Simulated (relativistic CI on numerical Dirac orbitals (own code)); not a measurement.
## Rn⁴³⁺: computed level list

These numbers are calculated, not measured: Dirac-Coulomb-Breit CI, orbitals from a KLI potential per configuration, model QED (radiative potential, 1s self-energy scaled to tabulated hydrogen-like ionisation energies), unscaled Slater integrals (own radial code, finite nucleus).

Configurations in the expansion (outside the closed core [Ar] 3d10): 4s2.4p6.4d7, 4s2.4p6.4d6.4f, 4s2.4p5.4d8, 4s.4p6.4d8, 4s2.4p5.4d7.4f, 4s.4p6.4d7.4f, 4s2.4p6.4d6.5s, 4s2.4p6.4d5.4f.5s, 4s2.4p6.4d6.5p, 4s2.4p5.4d7.5s, 4s2.4p6.4d6.5f, 4p6.4d8.4f, 4s2.4p6.4d5.5s.5p, 4s2.4p6.4d6.6s, 4s.4p6.4d7.5s, 4p6.4d9, 4p5.4d10, 4p5.4d9.4f, 4s2.4p6.4d5.5s2, 4s2.4p6.4d4.4f.5s2, 4s2.4p5.4d5.4f.5s2, 4s.4p6.4d5.4f.5s2, 4p6.4d8.5s, 4p5.4d9.5s, 4p5.4d8.4f.5s, 4p6.4d7.5s2, 4p6.4d6.4f.5s2, 4p5.4d8.5s2, 4p5.4d7.4f.5s2. Double excitations out of closed p, d and f shells are left out; levels of such configurations are missing from the list, as are those of other unlisted configurations, and high levels can miss mixing partners.

The lowest level is 4s2.4p6.4d7 4F_9/2, with 57 % of that term; Hund's rules for 4s2.4p6.4d7 give 4F with J = 9/2, in agreement.

```tsv
No.	Configuration	Term	J	E (cm⁻¹)	%	Next component (%)	jj configuration (%)
1	4s2.4p6.4d7	4F	9/2	0	57	36 2G	4d5/2^3 (98)
2	4s2.4p6.4d7	2P	3/2	52324	49	28 2D	4d5/2^3 (99)
3	4s2.4p6.4d7	2D	5/2	86134	50	23 4P	4d5/2^3 (97)
4	4s2.4p6.4d7	4F	7/2	300323	84	14 2G	4d3/2^3 4d5/2^4 (99)
5	4s2.4p6.4d7	4F	9/2	329000	37	36 2H	4d3/2^3 4d5/2^4 (98)
6	4s2.4p6.4d7	4P	3/2	342062	36	30 4F	4d3/2^3 4d5/2^4 (99)
7	4s2.4p6.4d7	4P	5/2	349473	57	21 4F	4d3/2^3 4d5/2^4 (98)
8	4s2.4p6.4d7	4P	1/2	356466	50	49 2P	4d3/2^3 4d5/2^4 (99)
9	4s2.4p6.4d7	2H	11/2	362927	99	1 4s2.4p5.4d7.4f 2H	4d3/2^3 4d5/2^4 (99)
10	4s2.4p6.4d7	2F	7/2	391944	55	41 2G	4d3/2^3 4d5/2^4 (98)
11	4s2.4p6.4d7	2F	5/2	408931	60	32 2D	4d3/2^3 4d5/2^4 (98)
12	4s2.4p6.4d7	2D	3/2	489160	88	6 4F	4d3/2^3 4d5/2^4 (98)
13	4s2.4p6.4d7	4F	5/2	633300	63	31 2D	4d3/2^2 4d5/2^5 (98)
14	4s2.4p6.4d7	4P	3/2	648318	37	34 4F	4d3/2^2 4d5/2^5 (98)
15	4s2.4p6.4d7	2H	9/2	669300	57	37 2G	4d3/2^2 4d5/2^5 (99)
16	4s2.4p6.4d7	2P	1/2	672716	50	49 4P	4d3/2^2 4d5/2^5 (99)
17	4s2.4p6.4d7	2G	7/2	681838	44	43 2F	4d3/2^2 4d5/2^5 (97)
18	4s2.4p6.4d7	2D	5/2	785573	68	21 2F	4d3/2^2 4d5/2^5 (98)
19	4s2.4p6.4d7	2D	3/2	995076	52	25 4F	4d3/2 4d5/2^6 (98)
20	4s2.4p6.4d6.4f	4G°	9/2	2012398	17	14 2G°	4d5/2^2 4f5/2 (80)
21	4s2.4p6.4d6.4f	4F°	7/2	2030492	16	14 2F°	4d5/2^2 4f5/2 (81)
22	4s2.4p5.4d8	4G°	11/2	2035299	84	9 2H°	4p3/2^3 4d5/2^4 (91)
23	4s2.4p6.4d6.4f	4H°	11/2	2041642	22	20 4G°	4d5/2^2 4f5/2 (87)
24	4s2.4p5.4d8	2D°	5/2	2044488	28	11 4s2.4p6.4d6.4f 2D°	4p3/2^3 4d5/2^4 (48)
25	4s2.4p6.4d6.4f	4D°	1/2	2049822	29	20 2P°	4d5/2^2 4f5/2 (54)
26	4s2.4p5.4d8	4F°	9/2	2058211	32	19 2G°	4p3/2^3 4d5/2^4 (54)
27	4s2.4p6.4d6.4f	4D°	3/2	2062451	27	22 4F°	4d5/2^2 4f5/2 (87)
28	4s2.4p5.4d8	2D°	5/2	2067380	21	15 4s2.4p6.4d6.4f 4D°	4d5/2^2 4f5/2 (48)
29	4s2.4p6.4d6.4f	4P°	3/2	2072086	17	14 2P°	4d5/2^2 4f5/2 (82)
30	4s2.4p5.4d8	2F°	7/2	2077180	43	34 4D°	4p3/2^3 4d5/2^4 (82)
```

Energies count from the lowest computed level; ° marks odd parity. Filled j subshells are mostly left out of the jj labels.

The mean weight of the leading LS term, summed over parents, in these 30 levels is 48 %, and that of the leading jj configuration (from the same eigenvectors) 89 %, so jj coupling describes them better and the LS labels are nominal.

At this charge energies of transitions that change n are usually good to better than 1 %, and those within a shell (Δn = 0) to a few per cent.

LS names give the leading component of a level, which can be under half, so a name can repeat, a term be missing and a line seem to break the LS rules.

The calculation behind this took 8.9 s of wall time on one thread of Intel Xeon 6975P-C (Granite Rapids). The host was shared with other jobs.
